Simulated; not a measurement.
Values are calculated unless marked as measured or tabulated.
Coulomb parameter of the 5f shell of neutral einsteinium in the model configuration [Rn] 5f10 7s2 7p1, as a second difference U = [E(n + 0.25) + E(n - 0.25) - 2 E(n)] / (0.25)^2 with all orbitals relaxed. "Bare": the charge of the atom changes with n. "Screened": the 7p shell takes up the change at fixed total charge, which measures U(5f,5f) + U(7p,7p) - 2 U(5f,7p). Level of theory: scalar-relativistic Kohn-Sham, PBE, spin-unpolarised, spherical densities, finite nucleus; Fermi nuclear charge, rms radius 5.85 fm (estimated from 0.836 A^(1/3) + 0.57 fm) (a radial shooting solver on a logarithmic mesh with Libxc functionals).

start: configuration [Rn] 5f10 7s2 7p1; E - E(n) (eV) 0.000
bare +0.25: configuration [Rn] 5f10.25 7s2 7p1; E - E(n) (eV) -2.591
bare -0.25: configuration [Rn] 5f9.75 7s2 7p1; E - E(n) (eV) 3.338
screened +0.25: configuration [Rn] 5f10.25 7s2 7p0.75; E - E(n) (eV) -2.274
screened -0.25: configuration [Rn] 5f9.75 7s2 7p1.25; E - E(n) (eV) 2.675

U(bare) = 11.939 eV, U(screened by 7p) = 6.427 eV, against the Slater integral F0(5f,5f) = 22.543 eV with frozen orbitals. The step up makes a negative ion, whose loosely bound charge lowers the bare value.

Timing: 5 timed runs behind this took 0.2 s of wall time each, on one thread (processor not recorded).
